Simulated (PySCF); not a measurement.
Isomers of C4H9NO2Si2, mass 159.017 u with the commonest isotopes. The calculation used PBE0/pcSseg-1 in PySCF (dipole) on a GFN2-xTB geometry, gas phase. One conformer each, none proved a minimum here; rigid rotors.

**Question.** Order these by dipole moment, largest first.
A. `[CH2:1]=[CH:2][Si@@:3]([OH:4])([CH:5]=[O:6])[SiH2:7][N:8]=[CH2:9]` with C1–C2–Si3–O4 24°, C2–Si3–O4–H -75°, C2–Si3–C5–O6 66°, C2–Si3–Si7–N8 71°, Si3–Si7–N8–C9 -112°
B. `[O:1]=[C:2]([OH:3])[C:4]#[C:5][CH2:6][N:7]([SiH3:8])[SiH3:9]` with O1–C2–O3–H 0°, C5–C6–N7–Si8 81°
C. `[SiH3:1][O:2][CH2:3][c:4]1[cH:5][n:6][o:7][c:8]1[SiH3:9]` with Si1–O2–C3–C4 -174°, O2–C3–C4–C5 176°
D. `[CH3:1][SiH2:2][c:3]1[n:4][o:5][cH:6][c:7]1[O:8][SiH3:9]` with C1–Si2–C3–N4 0°, C6–C7–O8–Si9 0°
E. `[SiH3:1][CH2:2][c:3]1[n:4][o:5][cH:6][c:7]1[O:8][SiH3:9]` with Si1–C2–C3–N4 104°, C6–C7–O8–Si9 1°

**Answer.** C (4.24 D), A (4.00 D), E (3.45 D), D (2.81 D), B (1.84 D).

**Question.** Order these by out-of-plane moment Σ m c² = (Ia + Ib − Ic)/2, largest first.
A. `[SiH3:1][CH2:2][c:3]1[n:4][o:5][cH:6][c:7]1[O:8][SiH3:9]` with Si1–C2–C3–N4 104°, C6–C7–O8–Si9 1°
B. `[SiH3:1][O:2][CH2:3][c:4]1[cH:5][n:6][o:7][c:8]1[SiH3:9]` with Si1–O2–C3–C4 -174°, O2–C3–C4–C5 176°
C. `[CH2:1]=[CH:2][Si@@:3]([OH:4])([CH:5]=[O:6])[SiH2:7][N:8]=[CH2:9]` with C1–C2–Si3–O4 24°, C2–Si3–O4–H -75°, C2–Si3–C5–O6 66°, C2–Si3–Si7–N8 71°, Si3–Si7–N8–C9 -112°
D. `[O:1]=[C:2]([OH:3])[C:4]#[C:5][CH2:6][N:7]([SiH3:8])[SiH3:9]` with O1–C2–O3–H 0°, C5–C6–N7–Si8 81°
E. `[CH3:1][SiH2:2][c:3]1[n:4][o:5][cH:6][c:7]1[O:8][SiH3:9]` with C1–Si2–C3–N4 0°, C6–C7–O8–Si9 0°

**Answer.** C (102.90 u·Å²), D (74.33 u·Å²), A (35.10 u·Å²), B (7.83 u·Å²), E (7.30 u·Å²).

**Question.** Order these by rotational constant C, largest first.
A. `[CH3:1][SiH2:2][c:3]1[n:4][o:5][cH:6][c:7]1[O:8][SiH3:9]` with C1–Si2–C3–N4 0°, C6–C7–O8–Si9 0°
B. `[CH2:1]=[CH:2][Si@@:3]([OH:4])([CH:5]=[O:6])[SiH2:7][N:8]=[CH2:9]` with C1–C2–Si3–O4 24°, C2–Si3–O4–H -75°, C2–Si3–C5–O6 66°, C2–Si3–Si7–N8 71°, Si3–Si7–N8–C9 -112°
C. `[O:1]=[C:2]([OH:3])[C:4]#[C:5][CH2:6][N:7]([SiH3:8])[SiH3:9]` with O1–C2–O3–H 0°, C5–C6–N7–Si8 81°
D. `[SiH3:1][CH2:2][c:3]1[n:4][o:5][cH:6][c:7]1[O:8][SiH3:9]` with Si1–C2–C3–N4 104°, C6–C7–O8–Si9 1°
E. `[SiH3:1][O:2][CH2:3][c:4]1[cH:5][n:6][o:7][c:8]1[SiH3:9]` with Si1–O2–C3–C4 -174°, O2–C3–C4–C5 176°

**Answer.** B (657.0 MHz), D (594.1 MHz), E (564.3 MHz), A (530.9 MHz), C (471.2 MHz).

| SMILES | point group | Ia (u·Å²) | Ib (u·Å²) | Ic (u·Å²) | κ | μa (D) | μb (D) | μc (D) |
| --- | --- | --- | --- | --- | --- | --- | --- | --- |
| C[SiH2]c1nocc1O[SiH3] | Cs | 265.01 | 701.50 | 951.92 | -0.72 | 2.44 | 1.39 | 0.00 |
| O=C(O)C#CCN([SiH3])[SiH3] | C1 | 268.72 | 952.40 | 1072.46 | -0.92 | 0.86 | 1.40 | 0.84 |
| [SiH3]OCc1cnoc1[SiH3] | near Cs | 242.78 | 668.42 | 895.54 | -0.75 | 3.89 | 1.70 | 0.12 |
| [SiH3]Cc1nocc1O[SiH3] | C1 | 364.40 | 556.41 | 850.61 | -0.21 | 2.66 | 2.20 | 0.11 |
| C=C[Si@@](O)(C=O)[SiH2]N=C | C1 | 355.65 | 619.35 | 769.19 | -0.58 | 3.17 | 2.42 | 0.35 |

Timing: 5 timed runs behind this (PBE0/pcSseg-1 NMR shielding; inputs of 18 atoms) took 65 to 79 s of wall time each (median 77 s), on one thread of Arm Neoverse N1 or Arm Neoverse V1. The hosts were shared, so the times are rough.
